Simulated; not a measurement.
AsBH6 (SMILES B.[AsH3]) moved off its minimum; all values from the program, cores frozen in correlated methods.
(charge 0, multiplicity 1)
```xyz
8

B      0.57796     1.36768     0.91546
H      1.75535     1.10181     1.05629
H      0.18170     2.35398     0.22528
H     -0.14192     1.21708     1.92209
As    -0.01329    -0.31539    -0.12353
H      0.42624    -0.46191    -1.56194
H     -1.56731    -0.31150    -0.58781
H      0.02149    -1.65639     0.31323
```

Forces at PBE/def2-TZVPP (eV/Å):

```json
[
 {"atom": "B1", "Fx": "-0.788", "Fy": "0.298", "Fz": "0.285"},
 {"atom": "H2", "Fx": "-0.041", "Fy": "0.361", "Fz": "0.054"},
 {"atom": "H3", "Fx": "0.550", "Fy": "-0.975", "Fz": "0.365"},
 {"atom": "H4", "Fx": "0.528", "Fy": "0.096", "Fz": "-0.345"},
 {"atom": "As5", "Fx": "-2.084", "Fy": "2.777", "Fz": "-1.669"},
 {"atom": "H6", "Fx": "0.352", "Fy": "-0.215", "Fz": "-0.106"},
 {"atom": "H7", "Fx": "1.224", "Fy": "-0.038", "Fz": "0.590"},
 {"atom": "H8", "Fx": "0.260", "Fy": "-2.306", "Fz": "0.825"}
]
```

Problem. Give the forces (eV/Å), the total energy and the dipole at CCSD(T)/cc-pVTZ.

Solution. 
| atom | Fx | Fy | Fz |
|---|---|---|---|
| B1 | -0.733 | 0.476 | 0.478 |
| H2 | -0.176 | 0.451 | 0.048 |
| H3 | 0.622 | -1.100 | 0.432 |
| H4 | 0.629 | 0.128 | -0.447 |
| As5 | -2.441 | 2.374 | -2.166 |
| H6 | 0.352 | -0.174 | 0.116 |
| H7 | 1.445 | 0.004 | 0.708 |
| H8 | 0.302 | -2.159 | 0.831 |
Energy -2262.7139 hartree, dipole 3.86 D.
